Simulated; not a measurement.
`[GeH3][N]1C=C1` + HBr → `[GeH3][Br]` + `C1=CN1` at 400 K and 1 bar (ligand exchange at a Ge–N bond).

Program: an electronic-structure code. Geometries: PBE0-D4/def2-TZVP. ΔE: electronic, gas phase. CCSD(T)/CBS adds triple-zeta CCSD(T) − MP2 to the extrapolated MP2 energy (def2 sets, frozen cores). For Br, Ge outer-core shells are correlated without core-valence functions, which leaves a few kJ/mol of doubt a bond. Scalar relativity is left out up to krypton.

| species | CCSD(T)/CBS energy (Eh) | H − E (kJ/mol) | S (J/(mol·K)) |
| --- | --- | --- | --- |
| `[GeH3][N]1C=C1` | -2209.77329 | 175.9 | 352.5 |
| HBr | -2573.91920 | 27.6 | 207.2 |
| `[GeH3][Br]` | -4651.26096 | 81.9 | 293.4 |
| `C1=CN1` | -132.46664 | 132.8 | 265.7 |

H − E and S are ideal-gas, rigid-rotor, harmonic terms from PBE0-D4/def2-TZVP. 1 Eh = 2625.50 kJ/mol, R = 8.31446 J/(mol·K).

Task: By hand: ΔE, ΔH, ΔS and ΔG.

Result: ΔE = (-4651.26096) + (-132.46664) − (-2209.77329) − (-2573.91920) = -0.03511 Eh = -92.2 kJ/mol. Δ(H − E) = 81.9 + 132.8 − 175.9 − 27.6 = 11.2, so ΔH = -81.0 kJ/mol. ΔS = 293.4 + 265.7 − 352.5 − 207.2 = -0.6 J/(mol·K). ΔG = -81.0 − 400 × (-0.6)/1000 = -80.8 kJ/mol.

Task: By hand: the equilibrium constant, and the temperature at which ΔG would vanish if ΔH and ΔS stayed fixed.

Result: log₁₀ K = −ΔG/(RT ln 10) = 10.6. ΔG = 0 at ΔH/ΔS = 135000 K, far beyond where these terms or the molecules hold.

The number of gas molecules stays the same, so ΔS is small and ΔH decides. A doubt of 5 kJ/mol in ΔE shifts log₁₀ K by 0.7 here. These are equilibria of isolated gas molecules and say nothing of rates. Largest T1 diagnostic: 0.013 (customary marks: 0.02 for closed shells, 0.045 for open ones).

Wall times of runs on species here (2 to 9 atoms): PBE0-D4/def2-TZVP relaxation (4 runs), 2.5 to 22 s each; PBE0-D4/def2-TZVP vibrational analysis (4 runs), 3.5 s to 2.4 min each. They ran on 2 to 4 threads of AMD EPYC 7R13 or Arm Neoverse V2. The hosts were shared, so the times are rough. The program was a development build.
